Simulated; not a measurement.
Reactions of C$_{3}$H$_{5}$FSi, SMILES `C#CC[SiH2]F`.

Program: an electronic-structure code. Geometries: PBE0-D4/def2-TZVP. ΔE: electronic, gas phase. CBS: MP2 limit from def2 TZ/QZ plus the TZ coupled-cluster correction, frozen cores. This one scheme is used for every species, atoms too. DFT in def2-TZVPP. Open shells (•) are unrestricted, without spin–orbit coupling. Spin–orbit coupling would lower the free atoms: a little for C, F, Si. For Ge outer-core shells are correlated without core-valence functions, so the limit isn't a true one: a few kJ/mol of doubt a bond, and 10 to 20 or more in all where bonds break to atoms. Scalar relativity is left out up to krypton. One conformer a species, not always the lowest.

```json
{"reaction": "`C#CC[SiH2]F` + `O=CO` → `C#CCOC=O` + `F[SiH3]`", "CCSD(T)/CBS(def2) (kJ/mol)": "98"}
{"reaction": "`C#CC[SiH2]F` + `CO[SiH2]Cl` → `F[SiH2][SiH2]Cl` + `C#CCOC`", "CCSD(T)/CBS(def2) (kJ/mol)": "210"}
{"reaction": "`C#CC[SiH2]F` → 3 C• + F• + 5 H• + Si•", "CCSD(T)/CBS(def2) (kJ/mol)": "?"}
{"reaction": "`C#CC[SiH2]F` + `N[CH2][GeH3]` → `F[SiH2][GeH3]` + `C#CCCN`", "CCSD(T)/CBS(def2) (kJ/mol)": "7"}
{"reaction": "`C#CC[SiH2]F` → `CC1=C[SiH]1F`", "CCSD(T)/CBS(def2) (kJ/mol)": "-6"}
{"reaction": "`C#CC[SiH2]F` + `NCF` → `FCN[SiH2]F` + `C#CC`", "CCSD(T)/CBS(def2) (kJ/mol)": "?"}
{"reaction": "`C#CC[SiH2]F` + `N#C[SiH2]CF` → `FC[SiH2][SiH2]F` + `C#CCC#N`", "CCSD(T)/CBS(def2) (kJ/mol)": "84"}
{"reaction": "`C#CC[SiH2]F` + `CCCl` → `C#CCCCl` + `C[SiH2]F`", "CCSD(T)/CBS(def2) (kJ/mol)": "?"}
{"reaction": "`C#CC[SiH2]F` + `C=N` → `C=N[SiH2]F` + `C#CC`", "CCSD(T)/CBS(def2) (kJ/mol)": "-49"}
{"reaction": "`C#CC[SiH2]F` + NH₃ → `NC[SiH2]F` + `C#C`", "CCSD(T)/CBS(def2) (kJ/mol)": "75"}
```

(1) Fill in the missing values. (An estimate is asked.)

Largest T1 diagnostic: 0.016, for `O=CO`.

Results:

(1) The program gave: `C#CC[SiH2]F` → 3 C• + F• + 5 H• + Si•: +4069.8 kJ/mol; `C#CC[SiH2]F` + `NCF` → `FCN[SiH2]F` + `C#CC`: -60.9 kJ/mol; `C#CC[SiH2]F` + `CCCl` → `C#CCCCl` + `C[SiH2]F`: -2.2 kJ/mol.

Wall-clock times of runs on species here (4 to 12 atoms): PBE0-D4/def2-TZVPP single point (25 runs), 0.4 to 5.5 s each on 2 to 4 threads; PBE0-D4/def2-TZVP relaxation (25 runs), 2.4 to 61 s each on 2 to 4 threads, plus one NVIDIA H100 GPU for one of the runs; CCSD(T)/def2-TZVPP single point (25 runs), 1.1 s to 4.9 min each on 2 to 4 threads, plus one NVIDIA H100 GPU for 3 of the runs; PBE0-D4/def2-TZVP vibrational analysis (20 runs), 6 s to 3.8 min each on 2 to 4 threads. They ran on various AMD EPYC, Arm Neoverse and Intel Xeon processors (where recorded). Some hosts and some GPUs were shared, and the program was a development build.
